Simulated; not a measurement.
The numbers below are computed, except where a source is named.
No2+, configuration [Rn] 5f12 7s1.5 7p0.5 (fractional occupations, a model configuration).

Level of theory: scalar-relativistic Kohn-Sham, SCAN, spin-unpolarised, spherical densities, finite nucleus; meta-GGA in the generalised Kohn-Sham scheme; Fermi nuclear charge, rms radius 5.9 fm (estimated from 0.836 A^(1/3) + 0.57 fm) (a radial shooting solver on a logarithmic mesh with Libxc functionals).

Energy parts (hartree):
part                       energy
total                 -36545.4537
kinetic                45166.9542
electron-nucleus      -94434.8017
Hartree                13293.9423
exchange-correlation    -571.5486

Orbitals (lengths in bohr, moments of r in powers of bohr; r(max) is where P^2 peaks):
orbital  occ.  eigenvalue (hartree)       <r^4>    r(max)      <r^2>
1s          2             -5516.841   1.106e-07  0.006631  0.0001927
2s          2             -1077.305  0.00001430   0.04081   0.002835
2p          6             -857.6163  0.00001474   0.03612   0.002706
3s          2             -282.0903   0.0005028    0.1165    0.01822
3p          6             -222.3261   0.0006587    0.1220    0.02050
3d         10             -178.4557   0.0005192    0.1005    0.01729
4s          2             -77.10654    0.009654    0.2584    0.08233
4p          6             -57.62840     0.01425    0.2812    0.09917
4d         10             -40.82808     0.01750    0.2837     0.1072
4f         14             -24.11020     0.01741    0.2423     0.1006
5s          2             -18.73357      0.1541    0.5237     0.3330
5p          6             -12.46630      0.2620    0.5886     0.4304
5d         10              -6.63074      0.4911    0.6527     0.5737
6s          2              -3.36829       3.573     1.090      1.579
6p          6              -1.90470       9.145     1.321      2.483
5f         12              -1.31019       2.581    0.7756      1.150
7s        1.5              -0.75407       126.5     2.625      9.378
7p        0.5              -0.47394       345.3     3.382      15.54

The highest occupied level is 7p at -12.896 eV. The density falls to 0.001 e/bohr^3 at r = 4.51 bohr. Summed over all electrons, <r^2> = 66.27 bohr^2, which gives a Langevin (diamagnetic) susceptibility term of -52.5 x 10^-6 cm^3/mol.

The calculation behind this took 0.18 s of wall time on one thread (processor not recorded).
